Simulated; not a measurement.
Cm33+, configuration [Kr] 4d10 4f14 5s2 5p1.

Calculated with a radial shooting solver on a logarithmic mesh with Libxc functionals: non-relativistic Kohn-Sham, LDA (Slater exchange, Perdew-Wang correlation), spin-unpolarised, spherical densities, point nucleus; relativity is left out, which matters for an element this heavy.

Energy parts (hartree):
| part | energy |
|---|---|
| total | -27891.9853 |
| kinetic | 27886.0946 |
| electron-nucleus | -63790.7161 |
| Hartree | 8428.6448 |
| exchange-correlation | -416.0085 |

Orbitals (lengths in bohr, moments of r in powers of bohr):
| orbital | occ. | eigenvalue (hartree) | <r^4> |
|---|---|---|---|
| 1s | 2 | -4067.903 | 2.764e-07 |
| 2s | 2 | -741.9002 | 0.00004287 |
| 2p | 6 | -720.2625 | 0.00002648 |
| 3s | 2 | -215.9144 | 0.001352 |
| 3p | 6 | -205.2115 | 0.001165 |
| 3d | 10 | -185.1954 | 0.0007342 |
| 4s | 2 | -80.73216 | 0.02412 |
| 4p | 6 | -75.69313 | 0.02430 |
| 4d | 10 | -66.28158 | 0.02394 |
| 4f | 14 | -53.22442 | 0.02097 |
| 5s | 2 | -40.82785 | 0.2644 |
| 5p | 1 | -38.57690 | 0.2855 |

The highest occupied level is 5p at -1049.7 eV. For comparison, the ionisation energy in NIST's Atomic Spectra Database is 1180 eV (theoretical). In exact Kohn-Sham theory the highest level is minus the ionisation energy, but local and semilocal functionals leave it too shallow, through self-interaction and a potential that decays too fast; potentials with the right tail come closer. Virial ratio -V/T = 2.00021. The electron density at the nucleus is 6.391e+05 e/bohr^3.

Beside tabulated values, note that spin-unpolarised runs miss the spin-polarisation part of the exchange energy of open shells.

The run behind this took 0.1 s on one thread (processor not recorded).
